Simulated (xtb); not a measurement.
C3H7O, doublet, geometry from GFN2-xTB, atoms displaced at random by about 0.06 Å a coordinate; GFN2-xTB (xtb 6.7.1).

A correct input:

Here is a job for xtb.
```
$ xtb mol.xyz --gfn 2 --chrg 0 --uhf 1 --ohess --json

# file mol.xyz
11

C      1.46148647    -0.05159948     0.77607280
C      0.57333982    -0.52844609    -0.42045672
O     -0.36636413     0.34608489    -0.77584991
C     -1.51411982     0.28157228     0.15255470
H      2.22106418    -0.67917509     1.34553647
H      1.42956586     0.93100886     0.96008261
H      1.28396847    -0.80014585    -1.16436720
H      0.15203364    -1.57674246    -0.14885114
H     -1.18578183     0.67361182     1.06231492
H     -2.11780668     1.12460458    -0.18670127
H     -1.90812817    -0.54230872     0.44686432
```

It converges to -13.95364 Eh.

Edit:
```diff
-$ xtb mol.xyz --gfn 2 --chrg 0 --uhf 1 --ohess --json
+$ xtb mol.xyz --gfn 3 --chrg 0 --uhf 1 --ohess --json
```

**Question.** Predict the outcome of the edited job.

**Answer.** --gfn 3 names no method. The program accepts it and gives the same energy as the correct input, -13.95364 Eh, so here the slip does no harm.

Edit:
```diff
-$ xtb mol.xyz --gfn 2 --chrg 0 --uhf 1 --ohess --json
+$ xtb mol.xyz --gfn 2 --chrg 0 --uhf 1 --ohess --solvent --json
```

**Question.** What does the program do after this edit?

**Answer.** An option is misspelt. The program ignores the option; the run is otherwise unchanged.

Edit:
```diff
-$ xtb mol.xyz --gfn 2 --chrg 0 --uhf 1 --ohess --json
+$ xtb mol.xyz --gfn 2 --chrg 0 --uhf 1 --ohess --alpb dmo --json
```

**Question.** Predict the outcome of the edited job.

**Answer.** The solvent name is misspelt. The program stops before any SCF cycle: `-1- solv_model_loadInternalParam: solvent: 'dmo' is not parametrized`.
